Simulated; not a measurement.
The numbers below are computed, except where a source is named.
Species: Mo5+. Configuration: [Ar] 3d10 4s2 4p5 4d2 (not the ground configuration).

Level of theory: scalar-relativistic Kohn-Sham, PBEsol, spin-polarised, spherical densities, finite nucleus; open shells are filled with parallel spins first (spin-orbit coupling, left out, can overturn this in heavy ions); Fermi nuclear charge, rms radius 4.4091 fm (a radial shooting solver on a logarithmic mesh with Libxc functionals).

Energy parts (eV):
part                       energy
total                 -109928.202
kinetic                113342.252
electron-nucleus      -262468.607
Hartree                 42440.657
exchange-correlation    -3242.505

Orbitals (lengths in bohr, moments of r in powers of bohr; r(max) is where P^2 peaks):
1s up: occ. 1; eigenvalue (eV) -19880.14; r(max) 0.02288; <r^4> 7.219e-06
1s down: occ. 1; eigenvalue (eV) -19879.95; r(max) 0.02288; <r^4> 7.219e-06
2s up: occ. 1; eigenvalue (eV) -2868.366; r(max) 0.1297; <r^4> 0.001337
2s down: occ. 1; eigenvalue (eV) -2867.902; r(max) 0.1297; <r^4> 0.001337
2p up: occ. 3; eigenvalue (eV) -2572.354; r(max) 0.1036; <r^4> 0.0009579
2p down: occ. 3; eigenvalue (eV) -2571.911; r(max) 0.1036; <r^4> 0.0009577
3s up: occ. 1; eigenvalue (eV) -545.3219; r(max) 0.3837; <r^4> 0.06879
3s down: occ. 1; eigenvalue (eV) -544.9075; r(max) 0.3837; <r^4> 0.06861
3p up: occ. 3; eigenvalue (eV) -448.3278; r(max) 0.3771; <r^4> 0.07586
3p down: occ. 3; eigenvalue (eV) -447.8613; r(max) 0.3772; <r^4> 0.07555
3d up: occ. 5; eigenvalue (eV) -290.4604; r(max) 0.3220; <r^4> 0.08268
3d down: occ. 5; eigenvalue (eV) -289.8670; r(max) 0.3221; <r^4> 0.08192
4s up: occ. 1; eigenvalue (eV) -130.4595; r(max) 0.9776; <r^4> 2.479
4s down: occ. 1; eigenvalue (eV) -127.3469; r(max) 0.9740; <r^4> 2.467
4p up: occ. 3; eigenvalue (eV) -103.3206; r(max) 1.048; <r^4> 3.599
4p down: occ. 2; eigenvalue (eV) -100.1068; r(max) 1.044; <r^4> 3.619
4d up: occ. 2; eigenvalue (eV) -63.3150; r(max) 1.231; <r^4> 8.679
4d down: occ. 0; eigenvalue (eV) -60.1759; r(max) 1.230; <r^4> 9.153

The highest occupied level is 4d up at -63.315 eV. Spin moment in Bohr magnetons: 3.

Time and hardware: the calculation behind this took 0.24 s of wall time on one thread (processor not recorded).
